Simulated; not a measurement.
As II, configuration [Ar] 3d10 4s2 4p1 4f1 (not the ground configuration).

Calculated with a radial shooting solver on a logarithmic mesh with Libxc functionals: Dirac Kohn-Sham, OLYP, spin-unpolarised, spherical densities, finite nucleus; open shells fill j = l - 1/2 first; Fermi nuclear charge, rms radius 4.0968 fm.

Energy parts (hartree):
part                       energy
total                 -2261.02958
kinetic                2312.11208
electron-nucleus      -5438.01468
Hartree                 949.11965
exchange-correlation    -84.24663

Orbitals (lengths in bohr, moments of r in powers of bohr; r(90%) holds 90 % of the orbital's charge):
| orbital | occ. | eigenvalue (hartree) | <r> | r(90%) | small-component weight |
|---|---|---|---|---|---|
| 1s1/2 | 2 | -431.1541 | 0.04550 | 0.0813 | 1.43e-02 |
| 2s1/2 | 2 | -55.32765 | 0.2025 | 0.314 | 2.79e-03 |
| 2p1/2 | 2 | -49.51308 | 0.1746 | 0.286 | 2.77e-03 |
| 2p3/2 | 4 | -48.16951 | 0.1783 | 0.291 | 2.72e-03 |
| 3s1/2 | 2 | -7.66543 | 0.5976 | 0.892 | 6.49e-04 |
| 3p1/2 | 2 | -5.70911 | 0.6091 | 0.934 | 5.99e-04 |
| 3p3/2 | 4 | -5.52424 | 0.6196 | 0.950 | 5.83e-04 |
| 3d3/2 | 4 | -2.17824 | 0.6694 | 1.12 | 4.59e-04 |
| 3d5/2 | 6 | -2.15114 | 0.6739 | 1.13 | 4.55e-04 |
| 4s1/2 | 2 | -1.08703 | 1.811 | 2.67 | 9.31e-05 |
| 4p1/2 | 1 | -0.70282 | 2.140 | 3.22 | 6.74e-05 |
| 4f5/2 | 1 | -0.08731 | 8.628 | 12.5 | 3.73e-06 |

The highest occupied level is 4f5/2 at -2.376 eV. The electron density at the nucleus is 3.554e+04 e/bohr^3. Summed over all electrons, <r^2> = 105.5 bohr^2, which gives a Langevin (diamagnetic) susceptibility term of -83.5 x 10^-6 cm^3/mol.

Empty levels of this run are not shown, since the potential may be unsettled where no density lies.

Run time: the run behind this took 0.16 s (wall time) on one thread of Arm Neoverse V2. The host was shared with other jobs.
